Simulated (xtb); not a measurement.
xtb input (GFN-FF):

```bash
xtb mol.xyz --gfnff --opt tight --chrg 0 --uhf 1
```
mol.xyz:
```
2

La    -0.00000000    -0.00000000    -0.23655829
O      0.00000000     0.00000000     1.68547780
```

Output:

```
-----------------------------------------------------------
     |                   =====================                   |
     |                           x T B                           |
     |                   =====================                   |
     |                         S. Grimme                         |
     |          Mulliken Center for Theoretical Chemistry        |
     |                    University of Bonn                     |
      -----------------------------------------------------------

   xtb is free software: you can redistribute it and/or modify it under
   the terms of the GNU Lesser General Public License as published by
   the Free Software Foundation, either version 3 of the License, or
   (at your option) any later version.

   xtb is distributed in the hope that it will be useful,
   but WITHOUT ANY WARRANTY; without even the implied warranty of
   MERCHANTABILITY or FITNESS FOR A PARTICULAR PURPOSE.  See the
   GNU Lesser General Public License for more details.

   Cite this work as:
   * C. Bannwarth, E. Caldeweyher, S. Ehlert, A. Hansen, P. Pracht,
     J. Seibert, S. Spicher, S. Grimme, WIREs Comput. Mol. Sci., 2020, 11,
     e01493. DOI: 10.1002/wcms.1493

   for GFN2-xTB:
   * C. Bannwarth, S. Ehlert and S. Grimme., J. Chem. Theory Comput., 2019,
     15, 1652-1671. DOI: 10.1021/acs.jctc.8b01176
   for GFN1-xTB:
   * S. Grimme, C. Bannwarth, P. Shushkov, J. Chem. Theory Comput., 2017,
     13, 1989-2009. DOI: 10.1021/acs.jctc.7b00118
   for GFN0-xTB:
   * P. Pracht, E. Caldeweyher, S. Ehlert, S. Grimme, ChemRxiv, 2019, preprint.
     DOI: 10.26434/chemrxiv.8326202.v1
   for GFN-FF:
   * S. Spicher and S. Grimme, Angew. Chem. Int. Ed., 2020, 59, 15665-15673.
     DOI: 10.1002/anie.202004239

   for ALPB and GBSA implicit solvation:
   * S. Ehlert, M. Stahn, S. Spicher, S. Grimme, J. Chem. Theory Comput.,
     2021, 17, 4250-4261. DOI: 10.1021/acs.jctc.1c00471

   for ddCOSMO and CPCM-X implicit solvation:
   * M. Stahn, S. Ehlert, S. Grimme, J. Phys. Chem. A,
     2023, XX, XXXX-XXXX. DOI: 10.1021/acs.jpca.3c04382

   for DFT-D4:
   * E. Caldeweyher, C. Bannwarth and S. Grimme, J. Chem. Phys., 2017,
     147, 034112. DOI: 10.1063/1.4993215
   * E. Caldeweyher, S. Ehlert, A. Hansen, H. Neugebauer, S. Spicher,
     C. Bannwarth and S. Grimme, J. Chem. Phys., 2019, 150, 154122.
     DOI: 10.1063/1.5090222
   * E. Caldeweyher, J.-M. Mewes, S. Ehlert and S. Grimme, Phys. Chem. Chem. Phys.
     2020, 22, 8499-8512. DOI: 10.1039/D0CP00502A

   for sTDA-xTB:
   * S. Grimme and C. Bannwarth, J. Chem. Phys., 2016, 145, 054103.
     DOI: 10.1063/1.4959605

   in the mass-spec context:
   * V. Asgeirsson, C. Bauer and S. Grimme, Chem. Sci., 2017, 8, 4879.
[...]

........................................................................
.............................. CYCLE    4 ..............................
........................................................................
     iter. time                 ...        0 min,  0.000 sec
 * total energy  :    -0.2765058 Eh     change       -0.3232234E-07 Eh
   gradient norm :     0.0000710 Eh/α   predicted    -0.4315133E-07 (  33.50%)
   displ. norm   :     0.0003043 α      lambda       -0.1236281E-07
   maximum displ.:     0.0003043 α      in ANC's #1, #1, #1, ...

   *** GEOMETRY OPTIMIZATION CONVERGED AFTER 4 ITERATIONS ***

------------------------------------------------------------------------
 total energy gain   :        -0.0042298 Eh       -2.6542 kcal/mol
 total RMSD          :         0.1349053 a0        0.0714 Å
 total power (kW/mol):        -2.7763242 (step)********** (real)
------------------------------------------------------------------------

 ANCopt (total)                0 d,  0 h,  0 min,  0.000 sec
 optimizer setup                ...        0 min,  0.000 sec ( 13.024%)
 model hessian                  ...        0 min,  0.000 sec (  4.205%)
 ANC generation                 ...        0 min,  0.000 sec ( 20.002%)
 coordinate transformation      ...        0 min,  0.000 sec (  2.485%)
 single point calculation       ...        0 min,  0.000 sec ( 10.183%)
 optimization log               ...        0 min,  0.000 sec ( 10.937%)
 hessian update                 ...        0 min,  0.000 sec (  0.957%)
 rational function              ...        0 min,  0.000 sec ( 17.450%)

================
 final structure:
================
2
 xtb: 6.7.1 (edcfbbe)
La           0.00000000000000        0.00000000000000       -0.30794711804554
O            0.00000000000000        0.00000000000000        1.75686662804554
Note: The following floating-point exceptions are signalling: IEEE_DIVIDE_BY_ZERO IEEE_UNDERFLOW_FLAG IEEE_DENORMAL
normal termination of xtb

 Bond Distances (Angstroems)
 ---------------------------
La1-O2=2.0648        O2-La1=2.0648
 La O  Rav=2.0648 sigma=0.0000  Rmin=2.0648  Rmax=2.0648     1

 selected bond angles (degree)
 --------------------

 selected dihedral angles (degree)
 ---------------------------------

           -------------------------------------------------
          |                Final Singlepoint                |
           -------------------------------------------------
         :::::::::::::::::::::::::::::::::::::::::::::::::::::
         ::                     SUMMARY                     ::
         :::::::::::::::::::::::::::::::::::::::::::::::::::::
         :: total energy              -0.276505787301 Eh    ::
         :: gradient norm              0.000071040986 Eh/a0 ::
         ::.................................................::
         :: bond energy               -0.180220134933 Eh    ::
         :: angle energy               0.000000000000 Eh    ::
         :: torsion energy             0.000000000000 Eh    ::
         :: repulsion energy           0.000561096926 Eh    ::
         :: electrostat energy        -0.096369419257 Eh    ::
         :: dispersion energy         -0.000477330037 Eh    ::
         :: HB energy                  0.000000000000 Eh    ::
         :: XB energy                  0.000000000000 Eh    ::
         :: bonded atm energy          0.000000000000 Eh    ::
         :: external energy            0.000000000000 Eh    ::
         :: add. restraining           0.000000000000 Eh    ::
         :: total charge               0.000000000000 e     ::
         :::::::::::::::::::::::::::::::::::::::::::::::::::::

           -------------------------------------------------
          |                Property Printout                |
           -------------------------------------------------

molecular dipole:
                 x           y           z       tot (Debye)
 q only:        0.000       0.000      -1.614       4.101
           -------------------------------------------------
          |                Geometry Summary                 |
           -------------------------------------------------

      molecular mass/u    :      154.9048738
   center of mass at/Å    :        0.0000000       0.0000000      -0.0946821
  moments of inertia/u·Å² :        0.0000000E+00   0.6116739E+02   0.6116739E+02
rotational constants/cm⁻¹ :             Infinity   0.2755984E+00   0.2755984E+00

 * 1 selected distances

     #   Z          #   Z                                           value/Å
     0   0          0   0                                         0.0000000 (max)

 * 0 distinct bonds (by element types)

   Z      Z             #   av. dist./Å        max./Å        min./Å

optimized geometry written to: xtbopt.xyz

           -------------------------------------------------
          | TOTAL ENERGY               -0.276505787301 Eh   |
          | GRADIENT NORM               0.000071040986 Eh/α |
           -------------------------------------------------
########################################################################
[WARNING] Runtime exception occurred
-1- gfnff_setup: Could not read topology file.
########################################################################

------------------------------------------------------------------------
------------------------------------------------------------------------
 total:
 SCF:
 ANC optimizer:
```
